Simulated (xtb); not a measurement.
Here is a job for xtb.
```
$ xtb mol.xyz --gfn 2 --chrg 1 --opt --json

# file mol.xyz
8

O      0.07747933    -1.16688503    -0.93747374
S      0.00513635    -0.07735650    -0.06214810
O     -1.37552753     0.54445488     0.07722509
O      0.88848750     1.10384932    -0.43194612
O      0.40278763    -0.37941267     1.37414663
H     -1.93477726     0.66485616    -0.69882339
H      1.78469266     0.95770216    -0.75592961
H      0.12208757    -1.20090634     1.79350759
```

What does this run give for the total energy at the end of the optimisation, HOMO-LUMO gap?


The total energy at the end of the optimisation comes out as -20.5942 Eh and the HOMO-LUMO gap comes out as 8.97 eV.
